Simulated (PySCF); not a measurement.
# Nuclear quadrupole coupling in `C#CCC[C@H](Cl)[SiH2]CF`

Species: C6H10ClFSi.
Numbering: `[CH:1]#[C:2][CH2:3][CH2:4][C@H:5]([Cl:6])[SiH2:7][CH2:8][F:9]` (hydrogens: H10 on C1; H11, H12 on C3; H13, H14 on C4; H15 on C5; H16, H17 on Si7; H18, H19 on C8)

Structure used (GFN2-xTB), in Å, numbered top down from 1:
```
atom  x, y, z in Å
C1     4.1882   -0.5297   -0.9046
C2     3.0932   -0.1118   -0.6648
C3     1.7594    0.3601   -0.3523
C4     1.0257   -0.6513    0.5338
C5    -0.3591   -0.1561    0.9133
Cl6   -1.0982   -1.3512    2.0441
Si7   -1.5897    0.0158   -0.5470
C8    -3.3420    0.2280    0.1944
F9    -4.2122    0.6197   -0.8039
H10    5.1503   -0.8858   -1.1230
H11    1.8318    1.3227    0.1620
H12    1.2068    0.5091   -1.2836
H13    0.9419   -1.6009    0.0022
H14    1.6171   -0.8281    1.4363
H15   -0.2727    0.7650    1.4938
H16   -1.5312   -1.2024   -1.3544
H17   -1.2780    1.2170   -1.3284
H18   -3.3932    1.0017    0.9653
H19   -3.7477   -0.6974    0.6094
```

Field gradients from the PBE0/pcSseg-1 density (PySCF, non-relativistic), principal values in atomic units, ordered |Vxx| ≤ |Vyy| ≤ |Vzz|:

```tsv
atom	Vxx	Vyy	Vzz
Cl6	-1.9027	-1.9807	3.8834
```

Q: Find the asymmetry η = (Vxx − Vyy)/Vzz and the couplings χ = eQV/h (234.96 MHz × Q in barn × V in au), with Q(35Cl) = −0.0817 b.

A: 
```csv
atom,environment,nucleus,η,χzz (MHz),χxx (MHz),χyy (MHz)
Cl6,alkyl chlorine,35Cl,0.02,-74.55,36.52,38.02
```

The gradient is axial or nearly so (η below 0.05) at Cl6. The tensor is traceless: Vxx + Vyy + Vzz = 0.

Q: What is Vzz at Cl6 in SI units (1 au = 9.71736 × 10²¹ V/m²)?

A: 3.8834 au = 37.736 × 10²¹ V/m².

Q: And the gradient at the other heavy atoms, for which no coupling is worked out here?

A: 
| atom | environment | Vzz (au) | η |
| --- | --- | --- | --- |
| C1 | terminal alkyne carbon | -0.271 | 0.05 |
| C2 | alkyne carbon | -0.287 | 0.01 |
| C3 | propargylic carbon | 0.113 | 0.55 |
| C4 | chain CH2 carbon | -0.121 | 0.76 |
| C5 | sp3 C–Cl carbon | 0.515 | 0.24 |
| Si7 | SiH2 silicon | 0.194 | 0.80 |
| C8 | sp3 C–F carbon | 0.563 | 0.08 |
| F9 | alkyl fluorine | 3.185 | 0.03 |

Q: What couplings would deuterons (Q(2H) = 0.00286 b) have in place of the hydrogens, at this geometry?

A: 
```
atom  bonded to  bond length (Å)  Vzz (au)     η  χzz (kHz)
 H10         C1            1.049    0.3972  0.00        267
 H11         C3            1.094    0.2976  0.03        200
 H12         C3            1.093    0.2977  0.04        200
 H13         C4            1.092    0.2983  0.03        200
 H14         C4            1.093    0.2952  0.03        198
 H15         C5            1.092    0.3001  0.07        202
 H16        Si7            1.463    0.1623  0.02        109
 H17        Si7            1.467    0.1589  0.01        107
 H18         C8            1.093    0.2972  0.09        200
 H19         C8            1.092    0.2967  0.09        199
```

The structure is a single GFN2-xTB conformer in the gas phase; no vibrational or solvent corrections. GFN2-xTB bond lengths can be off by several hundredths of an ångström, more for odd bonds, and the gradients follow them. With a basis this small, the couplings can be 20 % off.

The PBE0/pcSseg-1 NMR shielding run behind this (19 atoms in its input) took 82 s (wall time) on one thread of Arm Neoverse N1, with a peak memory of 0.97 GiB. The host was shared with other jobs, which can slow a run.
